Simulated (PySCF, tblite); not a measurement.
Isomers of C6H10O. Level: GFN2-xTB in tblite, geometry and Hessian alike; calculated harmonic values, unscaled, isolated species. Against measured fundamentals such values can be off by several per cent, at times by over 20. One conformer each.

Electronic energies: PBE0/pcSseg-1 single points on the GFN2-xTB geometries (PySCF, gas phase).

```json
{"SMILES": "CCC1=CCCO1", "electronic energy, lowest = 0 (kJ/mol)": "6.2"}
{"SMILES": "CCO[C@@H]1C=CC1", "electronic energy, lowest = 0 (kJ/mol)": "140.8"}
{"SMILES": "C[C@H]1C=COCC1", "electronic energy, lowest = 0 (kJ/mol)": "0.0"}
{"SMILES": "CC(C)(C)C=C=O", "electronic energy, lowest = 0 (kJ/mol)": "14.3"}
{"SMILES": "C[C@@H]1C=CO[C@H]1C", "electronic energy, lowest = 0 (kJ/mol)": "5.5"}
```

Problem. How do GFN2-xTB zero-point energies change the relative energies?

Solution. 
| SMILES | ZPE (kJ/mol) | of it from modes above 1550 cm⁻¹ | electronic (kJ/mol) | with ZPE, lowest = 0 (kJ/mol) | lowest mode (cm⁻¹) | rings |
| --- | --- | --- | --- | --- | --- | --- |
| C[C@H]1C=COCC1 | 386.6 | 189.7 | 0.0 | 0.0 | 114 | 1 |
| C[C@@H]1C=CO[C@H]1C | 383.5 | 191.6 | 5.5 | 2.4 | 66 | 1 |
| CCC1=CCCO1 | 384.0 | 190.1 | 6.2 | 3.7 | 39 | 1 |
| CC(C)(C)C=C=O | 377.1 | 195.5 | 14.3 | 4.8 | 38 | 0 |
| CCO[C@@H]1C=CC1 | 379.7 | 189.6 | 140.8 | 133.8 | 68 | 1 |

The zero-point energies span 9.5 kJ/mol, from `CC(C)(C)C=C=O` to `C[C@H]1C=COCC1`. The order is unchanged.

Problem. And how do the electronic energies of GFN2-xTB itself compare?

Solution. `C[C@H]1C=COCC1` 0.0; `C[C@@H]1C=CO[C@H]1C` 3.1; `CCC1=CCCO1` 5.9; `CC(C)(C)C=C=O` 47.3; `CCO[C@@H]1C=CC1` 142.4 kJ/mol, lowest = 0. Against the energies above, taken from the same isomer `C[C@H]1C=COCC1`, the largest difference is 33.0 kJ/mol.

Problem. What do entropy and thermal enthalpy add at 298.15 K and 1 bar (rigid rotor, harmonic oscillator, one conformer each)?

Solution. 
```json
{"SMILES": "C[C@H]1C=COCC1", "point group": "C1", "symmetry number": "1", "S (J/(mol K))": "335.7", "H − H(0) (kJ/mol)": "20.23", "ZPE + H − H(0) − TS (kJ/mol)": "306.8"}
{"SMILES": "C[C@@H]1C=CO[C@H]1C", "point group": "C1", "symmetry number": "1", "S (J/(mol K))": "347.4", "H − H(0) (kJ/mol)": "21.57", "ZPE + H − H(0) − TS (kJ/mol)": "301.5"}
{"SMILES": "CCC1=CCCO1", "point group": "C1", "symmetry number": "1", "S (J/(mol K))": "359.6", "H − H(0) (kJ/mol)": "22.17", "ZPE + H − H(0) − TS (kJ/mol)": "299.0"}
{"SMILES": "CC(C)(C)C=C=O", "point group": "Cs", "symmetry number": "1", "S (J/(mol K))": "377.0", "H − H(0) (kJ/mol)": "25.49", "ZPE + H − H(0) − TS (kJ/mol)": "290.2"}
{"SMILES": "CCO[C@@H]1C=CC1", "point group": "C1", "symmetry number": "1", "S (J/(mol K))": "355.0", "H − H(0) (kJ/mol)": "22.17", "ZPE + H − H(0) − TS (kJ/mol)": "296.0"}
```

Wall-clock times with 17 atoms in the input: PBE0/pcSseg-1 NMR shielding in PySCF (5 runs), 24 to 72 s each. They ran on one thread of various AMD EPYC, Arm Neoverse and Intel Xeon processors. The times give a sense of scale. The hosts were shared with other jobs.
